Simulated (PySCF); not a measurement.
BF3 (SMILES FB(F)F), singlet, at a GFN2-xTB geometry.

The PySCF input:
```python
from pyscf import gto, scf, mp

mol = gto.Mole()
mol.atom = '''
    B    -0.00000000    0.00000000   -0.00000000
    F    -0.00659779    1.30036204   -0.00088081
    F     1.12944220   -0.64446528    0.00325160
    F    -1.12284440   -0.65589676   -0.00237079
'''
mol.basis = 'cc-pvdz'
mol.verbose = 5
mol.cart = True
mol.build()

mf = scf.RHF(mol)
mf.kernel()

pt = mp.MP2(mf)
pt.kernel()
print('E(MP2) = %.10f' % pt.e_tot)
mf.analyze()
```

Give the total energy at the level MP2/cc-pVDZ (PySCF).

-323.8627 Eh

What is the computed nuclear repulsion energy (MP2/cc-pVDZ)?

112.0292 Eh
